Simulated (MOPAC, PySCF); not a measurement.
[W(=O)2(CH3)2], neutral singlet in the gas phase. 

Cartesian coordinates (Å):
```xyz
11

W      0.0668     0.0770    -0.0100
O      0.4248    -0.4019     1.6074
O     -1.6237    -0.0842    -0.3099
C      1.1084    -1.2150    -1.3375
H      2.1987    -1.1246    -1.1599
H      0.8841    -0.9268    -2.3840
H      0.8249    -2.2750    -1.2043
C      0.5937     2.1239    -0.2314
H      0.3659     2.4562    -1.2639
H      1.6779     2.2492    -0.0383
H      0.0420     2.7768     0.4696
```
Charge 0, spin multiplicity 1.

All levels are single points at this geometry (TPSS-D3(BJ)/def2-SVP); Pople sets use spherical d functions. Orbital energies aren't observables, and empty levels follow the basis.

B3LYP/6-311+G** (LANL2DZ on W) in PySCF gives dipole (D) = 4.00.

Task: Estimate the dipole (D) from each of these levels: B3LYP-D3(BJ)/def2-TZVP in PySCF; PBE-D3(BJ)/def2-TZVP in PySCF; TPSSh-D3(BJ)/def2-TZVP in PySCF; B3LYP/6-31G* (LANL2DZ on W) in PySCF; B3LYP/LANL2DZ in PySCF; BP86/6-31G* (LANL2DZ on W) in PySCF; M06-2X/6-31G* (LANL2DZ on W) in PySCF; PBE/6-31G* (LANL2DZ on W) in PySCF; SVWN5/6-31G* (LANL2DZ on W) in PySCF; HF/6-31G* (LANL2DZ on W) in PySCF; PM6 in MOPAC; PM7 in MOPAC.

Result: 
```csv
level,dipole (D)
B3LYP-D3(BJ)/def2-TZVP in PySCF,3.92
PBE-D3(BJ)/def2-TZVP in PySCF,3.66
TPSSh-D3(BJ)/def2-TZVP in PySCF,3.81
B3LYP/6-31G* (LANL2DZ on W) in PySCF,3.78
B3LYP/LANL2DZ in PySCF,4.22
BP86/6-31G* (LANL2DZ on W) in PySCF,3.58
M06-2X/6-31G* (LANL2DZ on W) in PySCF,3.97
PBE/6-31G* (LANL2DZ on W) in PySCF,3.56
SVWN5/6-31G* (LANL2DZ on W) in PySCF,3.73
HF/6-31G* (LANL2DZ on W) in PySCF,4.56
PM6 in MOPAC,4.46
PM7 in MOPAC,4.21
```
